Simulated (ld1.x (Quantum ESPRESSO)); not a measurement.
**Building the TM potential for aluminium (Al) (PBEsol, fully relativistic).**

The input file (ld1.x (Quantum ESPRESSO) 7.5):

```
&input
   title='Al', zed=13., rel=2, dft='PBESOL', iswitch=3,
   config='[Ne] 3s2 3p1 3d-2', rel_dist='average',
   nld=5, rlderiv=0.85, eminld=-10.0, emaxld=5.0, deld=0.04
 /
 &inputp
   pseudotype=2, tm=.true., lloc=0,
   nlcc=.false.,
   file_pseudopw='Al.UPF', file_wfcaegen='ae.wfc', file_wfcncgen='nc.wfc', file_beta='beta', file_chi='chi'
 /
3
2P  2  1   6.00   0.00  0.75  0.75  0.0
3D  3  2  -2.00   0.05  0.65  0.65  0.0
2S  1  0   2.00   0.00  0.65  0.65  0.0
 &test
   configts(1)='2s2 2p6 3s2 3p1'
 /
```

Command:

```bash
ld1.x < Al.in > Al.out
```

Output (shortened: banner, matrices, multipoles, cross overlaps and the repeated all-electron block are left out):

```
Program LD1 v.7.5
     --------------------------- All-electron run ----------------------------

     Al
     dirac relativistic calculation

     atomic number is 13.00
     dft =PBESOL   lsd =0 sic =0 latt =0  beta=0.20 tr2=1.0E-14
     Exchange-correlation= PBESOL
                           (   1   4  10   8   0   0   0)
     mesh =1135 r(mesh) = 100.48924 a.u. xmin = -7.00 dx = 0.01250
     1 Ry =  13.60569312 eV, c = 137.03599908

     n l j   nl                  e(Ry)          e(Ha)          e(eV)
     Spin orbit split results
     1 0 0.5 1S 1( 2.00)      -110.8166       -55.4083     -1507.7361
     2 0 0.5 2S 1( 2.00)        -7.9260        -3.9630      -107.8390
     2 1 0.5 2P 1( 2.00)        -5.1320        -2.5660       -69.8244
     2 1 1.5 2P 1( 4.00)        -5.0996        -2.5498       -69.3840
     3 0 0.5 3S 1( 2.00)        -0.5670        -0.2835        -7.7146
     3 1 0.5 3P 1( 0.33)        -0.1985        -0.0992        -2.7003
     3 1 1.5 3P 1( 0.67)        -0.1973        -0.0986        -2.6840
     Averaged results
     1 0     1S 1( 2.00)      -110.8166       -55.4083     -1507.7361
     2 0     2S 1( 2.00)        -7.9260        -3.9630      -107.8390
     2 1     2P 1( 6.00)        -5.1104        -2.5552       -69.5308
     3 0     3S 1( 2.00)        -0.5670        -0.2835        -7.7146
     3 1     3P 1( 1.00)        -0.1977        -0.0988        -2.6894

     final scf error:  5.0E-16 reached in  24 iterations

     Etot =    -484.393500 Ry,    -242.196750 Ha,   -6590.509309 eV

     Ekin =     485.328338 Ry,     242.664169 Ha,    6603.228429 eV
     Encl =   -1159.671087 Ry,    -579.835543 Ha,  -15778.128928 eV
     Eh   =     225.803031 Ry,     112.901516 Ha,    3072.206748 eV
     Exc  =     -35.853782 Ry,     -17.926891 Ha,    -487.815558 eV

     normalization and overlap integrals

     s(1S/1S) =  1.000000  <r> =   0.1204  <r2> =    0.0195  r(max) =   0.0789
     s(2S/2S) =  1.000000  <r> =   0.6270  <r2> =    0.4715  r(max) =   0.4954
     s(2P/2P) =  1.000000  <r> =   0.6024  <r2> =    0.4617  r(max) =   0.4264
     s(2P/2P) =  1.000000  <r> =   0.6046  <r2> =    0.4650  r(max) =   0.4317
     s(3S/3S) =  1.000000  <r> =   2.5470  <r2> =    7.5763  r(max) =   2.0856
     s(3P/3P) =  1.000000  <r> =   3.4279  <r2> =   14.1600  r(max) =   2.6447
     s(3P/3P) =  1.000000  <r> =   3.4372  <r2> =   14.2375  r(max) =   2.6447

     ------------------------ End of All-electron run ------------------------

     --------------------- Generating NC pseudopotential ---------------------

      Generating local pot.: lloc=0, matching radius rcloc =   0.6500

     Fully relativistic calculation: |psi|^2

     Wfc 2P LC norm =  0.99973590 SC norm =  0.00026227 missing  0.00000183

     Wfc 2P LC norm =  0.99973723 SC norm =  0.00023949 missing  0.00002328

      Wfc   2P  rcut= 0.748  Using Troullier-Martins method

      Wfc   2P  rcut= 0.748  Using Troullier-Martins method

      Wfc   3D  rcut= 0.644  Using Troullier-Martins method

      Wfc   3D  rcut= 0.644  Using Troullier-Martins method

     ------------------- End of pseudopotential generation -------------------

     Computing logarithmic derivative in   0.85327
     Computing logarithmic derivative in   0.85327
     Computing the partial wave expansion
       no projector for channel:   0
     R is outside the sphere for l=    1 j= 0.50
     R is outside the sphere for l=    1 j= 1.50
     R is outside the sphere for l=    2 j= 1.50
     R is outside the sphere for l=    2 j= 2.50

     ---------------------- Testing the pseudopotential ----------------------

     Al
     dirac relativistic calculation

     atomic number is 13.00   valence charge is 11.00
     dft =PBESOL   lsd =0 sic =0 latt =0  beta=0.20 tr2=1.0E-14
     mesh =1135 r(mesh) = 100.48924 xmin = -7.00 dx = 0.01250

     n l  j  nl             e AE (Ry)       e PS (Ry)    De AE-PS (Ry)
     1 0 0.5 2S   1( 2.00)       -7.92602       -7.92625        0.00023
     2 1 0.5 2P   1( 2.00)       -5.13200       -5.13200        0.00000
     2 1 1.5 2P   1( 4.00)       -5.09963       -5.09977        0.00015
     2 0 0.5 3S   1( 2.00)       -0.56701       -0.57045        0.00343
     3 1 0.5 3P   1( 0.33)       -0.19847       -0.19799       -0.00048
     3 1 1.5 3P   1( 0.67)       -0.19727       -0.19683       -0.00044

     eps = 8.7E-15  iter = 18

     Etot =    -484.393500 Ry,    -242.196750 Ha,   -6590.509309 eV
     Etotps =  -161.430658 Ry,     -80.715329 Ha,   -2196.375989 eV

     Ekin =     120.356670 Ry,      60.178335 Ha,    1637.535918 eV
     Encl =    -323.401010 Ry,    -161.700505 Ha,   -4400.094905 eV
     Ehrt =     119.491780 Ry,      59.745890 Ha,    1625.768486 eV
     Ecxc =     -19.258345 Ry,      -9.629172 Ha,    -262.023128 eV
     Epseu=     -58.619752 Ry,     -29.309876 Ha,    -797.562359 eV

     ---------------------- End of pseudopotential test ----------------------
```

Generation and configuration tests took about 1.5 s on one core of a shared server CPU.

Transferability test of the new file with ld1.x, input:

```
&input
   title='Al', zed=13., rel=2, dft='PBESOL', iswitch=2,
   config='[Ne] 3s2 3p1 3d-2', rel_dist='average'
 /
 &test
   file_pseudo='Al.UPF', nconf=8,
   configts(1)='2s2 2p6 3s2 3p1',
   configts(2)='2s2 2p6 3s2 3p0',
   configts(3)='2s2 2p6 3s1 3p0',
   configts(4)='2s2 2p6 3s0 3p0',
   configts(5)='2s2 2p6 3s2 3p0.5',
   configts(6)='2s2 2p6 3s0 3p3',
   configts(7)='2s2 2p6 3s1 3p1',
   configts(8)='2s1 2p6 3s2 3p1'
 /
```

```bash
ld1.x < Al.test.in > Al.test.out
```

Pseudopotential blocks of its output, shortened (energy terms left out):

```
     ---------------------- Testing the pseudopotential ----------------------

     n l  j  nl             e AE (Ry)       e PS (Ry)    De AE-PS (Ry)
     1 0 0.5 2S   1( 2.00)       -7.92602       -7.92625        0.00023
     2 1 0.5 2P   1( 2.00)       -5.13200       -5.13200        0.00000
     2 1 1.5 2P   1( 4.00)       -5.09963       -5.09977        0.00015
     2 0 0.5 3S   1( 2.00)       -0.56701       -0.57045        0.00343
     3 1 0.5 3P   1( 0.33)       -0.19847       -0.19799       -0.00048
     3 1 1.5 3P   1( 0.67)       -0.19727       -0.19683       -0.00044

     eps = 9.8E-15  iter = 18

     Etot =    -484.393500 Ry,    -242.196750 Ha,   -6590.509309 eV
     Etotps =  -161.430658 Ry,     -80.715329 Ha,   -2196.375992 eV

     ---------------------- End of pseudopotential test ----------------------

          ---------------------- Testing the pseudopotential ----------------------

     n l  j  nl             e AE (Ry)       e PS (Ry)    De AE-PS (Ry)
     1 0 0.5 2S   1( 2.00)       -8.53861       -8.53772       -0.00089
     2 1 0.5 2P   1( 2.00)       -5.74540       -5.74380       -0.00160
     2 1 1.5 2P   1( 4.00)       -5.71298       -5.71153       -0.00145
     2 0 0.5 3S   1( 2.00)       -1.08585       -1.08959        0.00374
     3 1 0.5 3P   1( 0.00)       -0.66458       -0.66344       -0.00115
     3 1 1.5 3P   1( 0.00)       -0.66282       -0.66173       -0.00109

     eps = 3.1E-15  iter = 19

     Etot =    -483.971905 Ry,    -241.985953 Ha,   -6584.773225 eV
     Etotps =  -161.009803 Ry,     -80.504901 Ha,   -2190.649968 eV
     dEtot_ae =       0.421594 Ry
     dEtot_ps =       0.420855 Ry,   Delta E=       0.000739 Ry

     ---------------------- End of pseudopotential test ----------------------

          ---------------------- Testing the pseudopotential ----------------------

     n l  j  nl             e AE (Ry)       e PS (Ry)    De AE-PS (Ry)
     1 0 0.5 2S   1( 2.00)       -9.43966       -9.44238        0.00273
     2 1 0.5 2P   1( 2.00)       -6.64650       -6.64865        0.00215
     2 1 1.5 2P   1( 4.00)       -6.61394       -6.61624        0.00230
     2 0 0.5 3S   1( 1.00)       -1.73820       -1.74427        0.00607  !
     3 1 0.5 3P   1( 0.00)       -1.26141       -1.26068       -0.00073
     3 1 1.5 3P   1( 0.00)       -1.25897       -1.25832       -0.00065

     eps = 5.3E-15  iter = 21

     Etot =    -482.562907 Ry,    -241.281453 Ha,   -6565.602820 eV
     Etotps =  -159.595960 Ry,     -79.797980 Ha,   -2171.413658 eV
     dEtot_ae =       1.830593 Ry
     dEtot_ps =       1.834698 Ry,   Delta E=      -0.004105 Ry

     ---------------------- End of pseudopotential test ----------------------

          ---------------------- Testing the pseudopotential ----------------------

     n l  j  nl             e AE (Ry)       e PS (Ry)    De AE-PS (Ry)
     1 0 0.5 2S   1( 2.00)      -10.45624      -10.46421        0.00797  !
     2 1 0.5 2P   1( 2.00)       -7.66289       -7.67057        0.00768  !
     2 1 1.5 2P   1( 4.00)       -7.63009       -7.63792        0.00783  !
     2 0 0.5 3S   1( 0.00)       -2.37828       -2.38847        0.01019  !
     3 1 0.5 3P   1( 0.00)       -1.83780       -1.83816        0.00036
     3 1 1.5 3P   1( 0.00)       -1.83439       -1.83488        0.00049

     eps = 5.7E-15  iter = 17

     Etot =    -480.493066 Ry,    -240.246533 Ha,   -6537.441208 eV
     Etotps =  -157.518328 Ry,     -78.759164 Ha,   -2143.146034 eV
     dEtot_ae =       3.900433 Ry
     dEtot_ps =       3.912330 Ry,   Delta E=      -0.011896 Ry

     ---------------------- End of pseudopotential test ----------------------

          ---------------------- Testing the pseudopotential ----------------------

     n l  j  nl             e AE (Ry)       e PS (Ry)    De AE-PS (Ry)
     1 0 0.5 2S   1( 2.00)       -8.20798       -8.20775       -0.00023
     2 1 0.5 2P   1( 2.00)       -5.41427       -5.41362       -0.00065
     2 1 1.5 2P   1( 4.00)       -5.38189       -5.38138       -0.00050
     2 0 0.5 3S   1( 2.00)       -0.81263       -0.81621        0.00358
     3 1 0.5 3P   1( 0.17)       -0.41812       -0.41737       -0.00075
     3 1 1.5 3P   1( 0.33)       -0.41665       -0.41595       -0.00070

     eps = 7.5E-15  iter = 19

     Etot =    -484.241096 Ry,    -242.120548 Ha,   -6588.435744 eV
     Etotps =  -161.278541 Ry,     -80.639271 Ha,   -2194.306338 eV
     dEtot_ae =       0.152404 Ry
     dEtot_ps =       0.152117 Ry,   Delta E=       0.000287 Ry

     ---------------------- End of pseudopotential test ----------------------

          ---------------------- Testing the pseudopotential ----------------------

     n l  j  nl             e AE (Ry)       e PS (Ry)    De AE-PS (Ry)
     1 0 0.5 2S   1( 2.00)       -8.18401       -8.19183        0.00782  !
     2 1 0.5 2P   1( 2.00)       -5.38794       -5.39695        0.00900  !
     2 1 1.5 2P   1( 4.00)       -5.35550       -5.36462        0.00912  !
     2 0 0.5 3S   1( 0.00)       -0.67830       -0.68404        0.00574  !
     3 1 0.5 3P   1( 1.00)       -0.28516       -0.28586        0.00070
     3 1 1.5 3P   1( 2.00)       -0.28371       -0.28445        0.00074

     eps = 2.4E-15  iter = 22

     Etot =    -483.628736 Ry,    -241.814368 Ha,   -6580.104171 eV
     Etotps =  -160.656963 Ry,     -80.328482 Ha,   -2185.849340 eV
     dEtot_ae =       0.764764 Ry
     dEtot_ps =       0.773695 Ry,   Delta E=      -0.008931 Ry

     ---------------------- End of pseudopotential test ----------------------

          ---------------------- Testing the pseudopotential ----------------------

     n l  j  nl             e AE (Ry)       e PS (Ry)    De AE-PS (Ry)
     1 0 0.5 2S   1( 2.00)       -8.66635       -8.67008        0.00372
     2 1 0.5 2P   1( 2.00)       -5.87194       -5.87577        0.00383
     2 1 1.5 2P   1( 4.00)       -5.83949       -5.84346        0.00397
     2 0 0.5 3S   1( 1.00)       -1.14330       -1.14866        0.00536  !
     3 1 0.5 3P   1( 0.33)       -0.71578       -0.71580        0.00002
     3 1 1.5 3P   1( 0.67)       -0.71395       -0.71403        0.00008

     eps = 6.1E-15  iter = 22

     Etot =    -483.546262 Ry,    -241.773131 Ha,   -6578.982045 eV
     Etotps =  -160.579086 Ry,     -80.289543 Ha,   -2184.789772 eV
     dEtot_ae =       0.847238 Ry
     dEtot_ps =       0.851571 Ry,   Delta E=      -0.004333 Ry

     ---------------------- End of pseudopotential test ----------------------

          ---------------------- Testing the pseudopotential ----------------------

     n l  j  nl             e AE (Ry)       e PS (Ry)    De AE-PS (Ry)
     1 0 0.5 2S   1( 1.00)       -9.81147       -9.81232        0.00085
     2 1 0.5 2P   1( 2.00)       -7.05492       -7.05541        0.00049
     2 1 1.5 2P   1( 4.00)       -7.02001       -7.02079        0.00077
     2 0 0.5 3S   1( 2.00)       -1.33525       -1.34264        0.00740  !
     3 1 0.5 3P   1( 0.33)       -0.84556       -0.84355       -0.00201
     3 1 1.5 3P   1( 0.67)       -0.84303       -0.84115       -0.00188

     eps = 9.0E-15  iter = 26

     Etot =    -475.545904 Ry,    -237.772952 Ha,   -6470.131638 eV
     Etotps =  -152.582734 Ry,     -76.291367 Ha,   -2075.993859 eV
     dEtot_ae =       8.847596 Ry
     dEtot_ps =       8.847924 Ry,   Delta E=      -0.000328 Ry

     ---------------------- End of pseudopotential test ----------------------
```
